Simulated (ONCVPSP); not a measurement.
Po: ONCV pseudisation with LDA (Perdew-Zunger), scalar-relativistic reference atom.

```
Element                 : polonium (Po)
Generator               : ONCVPSP 4.0.1
Type                    : optimised norm-conserving Vanderbilt (ONCV)
Functional              : LDA (Perdew-Zunger)
Relativity              : scalar-relativistic
Frozen core             : [Xe] 4f14 5d10
Valence charge          : 6
Reference configuration : 6s2 6p3.5 (charge +0.5)
Partial waves           : 6s: rc 1.45 bohr, ncon 4, nbas 9, qcut 4.6 1/bohr, 3 projectors, debl 2.8 Ha; 6p: rc 1.85 bohr, ncon 4, nbas 7, qcut 4.8 1/bohr, 2 projectors, debl 3.2 Ha; d scattering state at 0.27 Ha: rc 1.40 bohr, ncon 4, nbas 7, qcut 6.4 1/bohr, 2 projectors, debl 1.2 Ha
Local potential         : polynomial inside 1.15 bohr (lpopt 5, dvloc0 2 Ha)
Core correction         : Teter function, fcfact 4.75, rcfact 1.4
```

All-electron outer shells of the reference configuration (LDA (Perdew-Zunger), scalar-relativistic, ld1.x):

```tsv
shell	level (eV)	outermost node (bohr)	outermost maximum (bohr)
5p	-110.40	0.47	0.83
5d	-37.45	0.50	0.99
6s	-21.12	0.96	1.77
6p	-9.40	1.10	2.27
```

Is a potential produced?

No. ONCVPSP 4.0.1 stopped with "optimize: ERROR ps0norm > uunorm, code will stop": the continuity conditions at rc already need more norm inside rc than the all-electron wave has, so norm conservation cannot be met. It happened in the s channel.

Run time: the ONCVPSP run behind this lasted 0.42 s of wall time on one thread (processor not recorded).
